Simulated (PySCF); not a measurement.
Correlation energy of U²⁺ (uranium, charge +2)

[Rn] 5f3 7s1, one real determinant (an excited configuration). Calculation: PySCF 2.14, in cc-pVDZ-X2C; scalar relativity by spin-free X2C-1e. Frozen: [Kr] 4d10 4f14; 30 electrons correlated.

MP2 pair energies summed by pair of shells (mhartree):

| pair | energy | share (%) |
| --- | --- | --- |
| 5d-5d | -160.99 | 22.6 |
| 5d-6p | -120.04 | 16.9 |
| 6p-6p | -102.60 | 14.4 |
| 5f-6p | -82.79 | 11.6 |
| 5d-5f | -63.38 | 8.9 |
| 5d-6s | -28.65 | 4.0 |
| 5p-5d | -27.40 | 3.9 |
| 6s-6p | -27.20 | 3.8 |
| 6p-7s | -22.26 | 3.1 |
| 5f-5f | -11.16 | 1.6 |
| 5f-6s | -11.13 | 1.6 |
| 5p-5p | -9.57 | 1.3 |
| 5p-6p | -6.85 | 1.0 |
| 5f-7s | -6.70 | 0.9 |
| 5d-7s | -5.73 | 0.8 |
| 5p-5f | -5.63 | 0.8 |
| 5s-5d | -4.55 | 0.6 |
| 5p-6s | -4.38 | 0.6 |
| 6s-6s | -4.33 | 0.6 |
| 5s-5p | -2.29 | 0.3 |
| 6s-7s | -1.12 | 0.2 |
| 5s-6p | -0.70 | 0.1 |
| 5s-5f | -0.61 | 0.1 |
| 5s-5s | -0.56 | 0.1 |
| 5s-6s | -0.23 | 0.0 |
| 5p-7s | -0.22 | 0.0 |
| 5s-7s | -0.01 | 0.0 |

Total MP2 correlation energy: -711.11 mhartree.

Same-spin part -270.56 and opposite-spin part -440.55 mhartree; SCS-MP2 scales them by 1/3 and 6/5 to -618.85 mhartree.

The reference is one real determinant that mixes LS terms of this configuration.

This basis was not built for core-valence correlation, so the inner-shell part is incomplete.
